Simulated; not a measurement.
Isolated molecules relaxed with PBE0-D4/def2-TZVP; ΔE leaves out vibrations. CBS: MP2 limit from def2 TZ/QZ plus the TZ coupled-cluster correction, frozen cores. DFT in def2-TZVPP. One conformer a species, not always the lowest.

Reaction (redistribution): `N[SiH2]N[SiH](N)Cl` + `C=C(F)[SiH3]` → `C=C(F)[SiH2]N` + `N[SiH](Cl)N[SiH3]`

(1) Is it downhill or uphill in electronic energy at CCSD(T)/CBS, and by how much? (Estimate.)

(2) What do these levels give: PBE-D4, PBE0-D4, ωB97M-V, PBE, r2SCAN, PBE0, HF/def2-TZVPP, MP2/def2-TZVPP, CCSD/def2-TZVPP, HF/def2-QZVPP, MP2/def2-QZVPP, HF/CBS(def2)? (Best estimate.)

Largest T1 diagnostic among the species: 0.013.

Results:

(1) The calculation gave: Uphill: ΔE = +3.5 kcal/mol.

(2) Computed: PBE-D4 4.3, PBE0-D4 4.1, ωB97M-V 3.7, PBE 3.8, r2SCAN 3.9, PBE0 3.6, HF/def2-TZVPP 2.3, MP2/def2-TZVPP 3.6, CCSD/def2-TZVPP 3.5, HF/def2-QZVPP 2.2, MP2/def2-QZVPP 3.4, HF/CBS(def2) 2.2 kcal/mol.

In def2-TZVPP, CCSD(T) changes the Hartree–Fock value by +1.4 kcal/mol (the triples alone add +0.3 kcal/mol) and MP2 changes it by +1.2 kcal/mol. The D4 term adds +0.8 kcal/mol with B3LYP and +0.5 kcal/mol with PBE0; it sums over pairs of atoms, weighted by their polarisabilities, and B3LYP, whose exchange is more repulsive, gets the larger term.

B3LYP here is the variant with VWN-RPA as its local correlation; programs differ in this.

Wall times of runs on species here (9 to 14 atoms): PBE0-D4/def2-TZVPP single point (4 runs), 2.3 to 4 s each on 2 to 4 threads, plus one NVIDIA H100 GPU for one of the runs; PBE0-D4/def2-TZVP vibrational analysis, 94 s on 2 threads. They ran on various AMD EPYC and Arm Neoverse processors. The hosts and some GPUs were shared, and the program was a development build.
